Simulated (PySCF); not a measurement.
Two-component Hartree-Fock for Np⁶⁴⁺ (neptunium, charge +64)

Start: [Ar] 3d10 4s1; 4s1/2 filled at m_j = +1/2. Calculated with PySCF 2.14 in an uncontracted even-tempered set (15 s from 12 bohr⁻², ratio 2.8; 13 p from 16 bohr⁻², ratio 2.8; 8 d from 28 bohr⁻², ratio 2.8; 4 f from 60 bohr⁻², ratio 3): generalised Hartree-Fock with the X2C-1e Hamiltonian and a Gaussian nucleus; one run each with spin-orbit coupling (SO) switched off, then screened by Boettger's factors.

```
spinor shell  electrons  ε, spin-free (eV)  ε, screened SO (eV)  weight of nominal j (screened SO)  rms radius, screened SO (bohr)
       1s1/2          2          -123542.0            -123463.0                              1.000                          0.0150
       2s1/2          2           -26622.4             -26598.7                              1.000                          0.0607
       2p1/2          2           -22794.6             -25798.7                              1.000                          0.0508
       2p3/2          4           -22794.6             -21737.7                              1.000                          0.0604
       3s1/2          2            -9589.7              -9583.2                              1.000                           0.153
       3p1/2          2            -8505.0              -9234.9                              1.000                           0.145
       3p3/2          4            -8505.0              -8241.5                              1.000                           0.162
       3d3/2          4            -7598.1              -7719.3                              1.000                           0.140
       3d5/2          6            -7598.1              -7515.9                              1.000                           0.144
       4s1/2          1            -4718.8              -4717.3                              1.000                           0.313
```

| quantity | spin-free | screened SO |
| --- | --- | --- |
| E (hartree) | -25114.42566 | -25201.16137 |
| M_J | 1/2 | 1/2 |
| ⟨J²⟩ | 0.750 | 0.750 |
| ⟨L²⟩ | 0.000 | 0.178 |
| ⟨S²⟩ | 0.750 | 0.928 |

Each row is a mean over spinors that exchange with the open shell spreads.

Breit and QED terms are absent; they matter most for the inner s and p1/2 levels.

Densities and radii are taken from the X2C orbitals without a picture-change correction, which distorts them close to the nucleus.

Without spin-orbit coupling the j labels of p, d and f shells carry no meaning; the spin-free column gives the mean over the occupied spinors of each nl shell.
